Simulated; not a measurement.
Species: Sb. Configuration: [Kr] 4d10 5s2 5p3.

All-electron calculation, scalar-relativistic Kohn-Sham, TASK exchange with Perdew-Wang LDA correlation, spin-unpolarised, spherical densities, finite nucleus; meta-GGA in the generalised Kohn-Sham scheme; Fermi nuclear charge, rms radius 4.6802 fm. Program: a radial shooting solver on a logarithmic mesh with Libxc functionals.

Energy parts (eV):
| part | energy |
|---|---|
| total | -176352.113 |
| kinetic | 184410.288 |
| electron-nucleus | -426526.082 |
| Hartree | 70367.716 |
| exchange-correlation | -4604.036 |

Orbitals (lengths in bohr, moments of r in powers of bohr; r(max) is where P^2 peaks):
| orbital | occ. | eigenvalue (eV) | r(max) | <r^4> |
|---|---|---|---|---|
| 1s | 2 | -30362.33 | 0.01835 | 3.140e-06 |
| 2s | 2 | -4641.897 | 0.1037 | 0.0005431 |
| 2p | 6 | -4166.041 | 0.08307 | 0.0003913 |
| 3s | 2 | -917.5134 | 0.3000 | 0.02388 |
| 3p | 6 | -761.6040 | 0.2934 | 0.02520 |
| 3d | 10 | -523.0239 | 0.2443 | 0.02262 |
| 4s | 2 | -154.0583 | 0.7248 | 0.7633 |
| 4p | 6 | -105.8309 | 0.7641 | 1.089 |
| 4d | 10 | -35.0339 | 0.8470 | 2.910 |
| 5s | 2 | -14.0235 | 1.917 | 55.52 |
| 5p | 3 | -5.0826 | 2.324 | 147.2 |

The highest occupied level is 5p at -5.083 eV. The density falls to 0.001 e/bohr^3 at r = 4.65 bohr. The electron density at the nucleus is 2.155e+05 e/bohr^3 (large components only). Summed over all electrons, <r^2> = 60.86 bohr^2, which gives a Langevin (diamagnetic) susceptibility term of -48.2 x 10^-6 cm^3/mol.

Timing: the run behind this took 0.15 s of wall time on one thread (processor not recorded).
